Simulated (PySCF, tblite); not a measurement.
Isomers of [C6H14OP]+ (charge +1), one GFN2-xTB conformer each. Single-point energies are computed at PBE0/pcSseg-1 (PySCF, gas phase, no added dispersion term), electronic only.

```json
{"SMILES": "CC[P@@H+](C)CC(C)=O", "GFN2-xTB relative energy (kcal/mol)": "0.0"}
{"SMILES": "COC[P@H+](C)C1CC1", "GFN2-xTB relative energy (kcal/mol)": "22.3"}
```

Conformers: `[CH3:1][CH2:2][P@@H+:3]([CH3:4])[CH2:5][C:6]([CH3:7])=[O:8]` (charge +1) with C1–C2–P3–C4 59°, C2–P3–C5–C6 168°, P3–C5–C6–C7 180°; `[CH3:1][O:2][CH2:3][P@H+:4]([CH3:5])[CH:6]1[CH2:7][CH2:8]1` (charge +1) with C1–O2–C3–P4 -179°, O2–C3–P4–C5 -58°, C3–P4–C6–C7 -84°.

Task: What does PBE0/pcSseg-1 give for the same structures?

Result: 
```tsv
SMILES	PBE0/pcSseg-1 E (Eh)	PBE0/pcSseg-1 (kcal/mol)	GFN2-xTB (kcal/mol)	point group
CC[P@@H+](C)CC(C)=O	-652.86692	0.0	0.0	C1
COC[P@H+](C)C1CC1	-652.81039	35.5	22.3	C1
```

Both levels put the same isomer lowest. As drawn, the higher has a three-membered ring, which the lower lacks.

Task: Which frontier levels and rotational constants go with these structures?

Result: 
```
             SMILES  HOMO (eV, PBE0/pcSseg-1)  LUMO (eV)       A, B, C (MHz)
CC[P@@H+](C)CC(C)=O                    -12.11      -4.98  3882, 871.6, 787.1
  COC[P@H+](C)C1CC1                    -11.95      -3.68  3569, 868.0, 747.4
```

Task: What happens when harmonic zero-point energies from GFN2-xTB frequencies are added?

Result: 
| SMILES | ZPE (kcal/mol) | electronic (kcal/mol) | with ZPE (kcal/mol) |
| --- | --- | --- | --- |
| CC[P@@H+](C)CC(C)=O | 115.3 | 0.0 | 0.0 |
| COC[P@H+](C)C1CC1 | 115.8 | 35.5 | 36.0 |

The zero-point energies span 0.5 kcal/mol. The order is unchanged.

Wall times with 22 atoms in the input, where recorded: PBE0/pcSseg-1 NMR shielding in PySCF (2 runs), 42 s to 1.8 min each. They ran on one thread of Arm Neoverse V1 (where recorded). Each time covers all that its run computed. Some hosts were shared with other jobs.
